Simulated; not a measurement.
Reactions of CH7AlFNSi (`FC[SiH2][NH][AlH2]`).

Gas-phase electronic energies from the program, PBE0-D4/def2-TZVP geometries. CCSD(T)/CBS is the MP2 limit (def2-TZVPP, def2-QZVPP) plus CCSD(T) − MP2 in def2-TZVPP, frozen cores. This one scheme is used for every species. DFT in def2-TZVPP. Each species was taken in one conformer, which may not be the lowest. Close contacts that the SMILES don't draw, and that count in the energies: Al···F 2.01 Å in `FC[SiH2][NH][AlH2]`.

| reaction | CCSD(T)/CBS(def2) (eV) |
| --- | --- |
| `FC[SiH2][NH][AlH2]` + `C1N[SiH2]1` → `[AlH2][N]1C[SiH2]1` + `N[SiH2]CF` | ? |
| `FC[SiH2][NH][AlH2]` + `N=CF` → `F/C=N\CF` + `[AlH2][NH][SiH3]` | 0.56 |
| `FC[SiH2][NH][AlH2]` + `CC(C)BS` → `FC[SiH2]BS` + `CC(C)[NH][AlH2]` | ? |
| `FC[SiH2][NH][AlH2]` + `N[SiH2][SiH3]` → `[AlH2][NH][SiH2][SiH3]` + `N[SiH2]CF` | 0.24 |
| `FC[SiH2][NH][AlH2]` + `CC(C)S` → `FC[SiH2]S` + `CC(C)[NH][AlH2]` | 0.46 |
| `FC[SiH2][NH][AlH2]` + `OBO` → `OBOCF` + `[AlH2][NH][SiH3]` | 0.63 |
| `FC[SiH2][NH][AlH2]` + `N=C(N)O` → `N=C(O)[NH][AlH2]` + `N[SiH2]CF` | 0.23 |
| `FC[SiH2][NH][AlH2]` + BH₃ → `B[SiH2]CF` + `[NH2][AlH2]` | ? |
| `FC[SiH2][NH][AlH2]` + `[SiH3]OC1=CS1` → `[AlH2][NH][SiH2]O[SiH3]` + `FCC1=CS1` | -1.72 |
| `FC[SiH2][NH][AlH2]` + SiH₄ → `[AlH2][NH][SiH2][SiH3]` + fluoromethane | 0.12 |

**Question.** Fill in the missing values. (An estimate is asked.)

**Answer.** The program gave: `FC[SiH2][NH][AlH2]` + `C1N[SiH2]1` → `[AlH2][N]1C[SiH2]1` + `N[SiH2]CF`: +0.17 eV; `FC[SiH2][NH][AlH2]` + `CC(C)BS` → `FC[SiH2]BS` + `CC(C)[NH][AlH2]`: +1.60 eV; `FC[SiH2][NH][AlH2]` + BH₃ → `B[SiH2]CF` + `[NH2][AlH2]`: +1.05 eV.

Largest T1 diagnostic: 0.014, for `FC[SiH2]BS`.

Wall-clock times of runs on species here (4 to 15 atoms): PBE0-D4/def2-TZVPP single point (26 runs), 0.45 to 7.5 s each; MP2/def2-QZVPP single point (19 runs), 12 to 48 s each; PBE0-D4/def2-TZVP relaxation (26 runs), 2 to 94 s each; PBE0-D4/def2-TZVP vibrational analysis (19 runs), 3.5 s to 4.3 min each. They ran on 2 to 4 threads of various AMD EPYC, Arm Neoverse and Intel Xeon processors (where recorded). Some hosts were shared, so the times are rough. The program was a development build.
